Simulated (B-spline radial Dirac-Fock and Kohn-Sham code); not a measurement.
These are calculated numbers from a radial B-spline solver; the model is Dirac-Fock ΔSCF + Breit + QED. Electron correlation is not included.

Question: An atom or ion in its tabulated ground configuration has these computed binding energies (the last is its least bound level). Which is it?

| level | binding energy (eV) |
| --- | --- |
| 1s | 109403.7 |
| 2s | 24559.9 |
| 2p1/2 | 23853.3 |
| 2p3/2 | 20767.8 |
| 3s | 9509.1 |
| 3p3/2 | 8416.8 |
| 3d | 7972.5 |

Answer: Ra⁶⁸⁺: Z = 88 with 20 electrons, [Ar] 3d2. The hydrogen-like estimate √(E/Ry) = 89.7 for the K level lies 1.7 above Z (screening lowers it, relativity raises it); the outermost level, at 7972.5 eV, fixes the charge.

Question: Identify the element and charge state from the binding energies below (tabulated ground configuration; the least bound level is included).

```
level  binding energy (eV)
    K              18036.6
   L2               2347.8
   L3               2263.3
   M3                373.0
   M5                218.9
   N3                65.48
 N4,5                33.34
```

Answer: Zr³⁺: Z = 40 with 37 electrons, [Kr] 4d1. The hydrogen-like estimate √(E/Ry) = 36.4 for the K level lies 3.6 below Z; the outermost level, at 33.34 eV, fixes the charge.

Question: Identify the element and charge state from the binding energies below (tabulated ground configuration; the least bound level is included).

```csv
level,binding energy (eV)
K,38620.2
L1,8930.6
"L2,3",8500.5
```

Answer: Xe⁴⁷⁺: Z = 54 with 7 electrons, [He] 2s2 2p3. The hydrogen-like estimate √(E/Ry) = 53.3 for the K level lies 0.7 below Z (screening lowers it, relativity raises it); the outermost level, at 8500.5 eV, fixes the charge.
